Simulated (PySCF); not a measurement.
An unknown gives this computed stick spectrum. Method: TDDFT B3LYP/def2-SVPD, vertical, gas phase, core orbitals frozen in the response (PySCF). Geometries: GFN2-xTB, one conformer each.

| state | λ (nm) | f |
| --- | --- | --- |
| S1 | 191.1 | 0.047 |
| S2 | 188.0 | 0.037 |
| S3 | 179.1 | 0.022 |
| S4 | 170.5 | 0.083 |
| S5 | 168.1 | 0.0045 |
| S6 | 165.3 | 0.0015 |
| S7 | 163.9 | 0.031 |
| S8 | 162.1 | 0.031 |

Triplets computed (Tamm–Dancoff): 5.87, 5.94, 6.80 eV.

Orbital energies (eV): HOMO-3 -9.29, HOMO-2 -9.05, HOMO-1 -8.62, HOMO -7.82, LUMO -0.43, LUMO+1 -0.33, LUMO+2 -0.10.

**Question.** Which structure fits? All have the formula CH9ClO2Si3.
A. `C[Si@]([SiH3])(Cl)O[SiH2]O`
B. `C[Si@@H](O[SiH3])O[SiH2]Cl`
C. `CO[SiH2]O[SiH2][SiH2]Cl`
D. `[SiH3]CO[SiH2]O[SiH2]Cl`

**Answer.** A. Its S1 lies at 6.49 eV; the nearest of the others has S1 at 6.99 eV. S1 is HOMO→LUMO (94%). Löwdin shares by element: HOMO silicon 37% or more, oxygen 16% or more, chlorine 13% (atoms not listed hold the other 34%); LUMO silicon 48% or more, chlorine 13%, oxygen 6% or more (atoms not listed hold the other 33%). At the same level the other candidates give, for their lowest levels:
- `C[Si@@H](O[SiH3])O[SiH2]Cl`: 177 nm (f 0.000); 169 nm (f 0.008); 164 nm (f 0.003); 162 nm (f 0.002); 161 nm (f 0.015); T1 6.79 eV; HOMO -8.14, LUMO -0.24 eV
- `[SiH3]CO[SiH2]O[SiH2]Cl`: 177 nm (f 0.004); 175 nm (f 0.031); 170 nm (f 0.009); 166 nm (f 0.011); 163 nm (f 0.001); T1 6.76 eV; HOMO -8.17, LUMO -0.15 eV
- `CO[SiH2]O[SiH2][SiH2]Cl`: 208 nm (f 0.016); 191 nm (f 0.001); 189 nm (f 0.000); 182 nm (f 0.009); 180 nm (f 0.017); T1 5.42 eV; HOMO -7.80, LUMO -0.84 eV

The values belong to the conformer `[CH3:1][Si@:2]([SiH3:3])([Cl:4])[O:5][SiH2:6][OH:7]`: C1–Si2–O5–Si6 154°, Si2–O5–Si6–O7 -14°, H–O7–Si6–O5 -41°.

Run times: 4 timed runs behind this (TDDFT B3LYP/def2-SVPD; inputs of 16 atoms) took 53 s to 1.8 min of wall time each, on one thread of Arm Neoverse N1 or Arm Neoverse V2. The hosts were shared with other jobs, which can slow a run.
